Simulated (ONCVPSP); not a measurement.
**thorium (Th): excitation energies, all-electron against ONCV**

thorium (Th), optimised norm-conserving Vanderbilt (ONCV), made with ONCVPSP 4.0.1 (PBE, scalar-relativistic). Core [Xe] 4f14 5d10, reference 6s2 6p6 6d2 7s1 (charge +1). Waves: 6s+7s: rc 2.90 bohr, ncon 4, nbas 9, qcut 4.5 1/bohr, 2 projectors; 6p: rc 2.55 bohr, ncon 4, nbas 8, qcut 5.7 1/bohr, 2 projectors, debl 1.7 Ha; 6d: rc 2.55 bohr, ncon 3, nbas 7, qcut 5.4 1/bohr, local; f scattering state at 0.45 Ha: rc 3.30 bohr, ncon 4, nbas 9, qcut 2.9 1/bohr, 2 projectors, debl 1.7 Ha. Local part: the d channel. Core correction: none.

In the f channel the program set the typed energies aside and used -0.360, 1.340 Ha.

Energies are relative to the spin-unpolarised reference configuration 6s2 6p6 6d2 7s1; without spin polarisation the order of configurations can differ from experiment.

```csv
valence configuration,charge,ΔE all-electron (eV),error AE − PS (meV)
6s2 6p6 6d2 7s2,0,-6.886,+0.5
6s2 6p6 6d1 7s0,+3,31.001,+1.3
5f1 6s2 6p6 6d1 7s1,+1,-0.253,+797
```

Question: What are ΔE and the potential's error for 6s2 6p6 6d2 7s0?

Answer: ΔE = 12.183 eV all-electron; the error (AE − PS) is -6.7 meV.

Levels in the configuration 6s2 6p6 6d2 7s2:

```csv
level,all-electron (eV),pseudo (eV)
6s,-45.887,-45.848
6p,-23.329,-23.326
6d,-3.085,-3.090
7s,-4.413,-4.410
```

These tests converged, but a pseudo level misses the all-electron one widely, so the file describes the atom poorly there or has found another state: 5f1 6s2 6p6 6d1 7s1: 5f by 1.8 eV.

The ONCVPSP run behind this needed 5.8 s of wall time on one thread (processor not recorded).
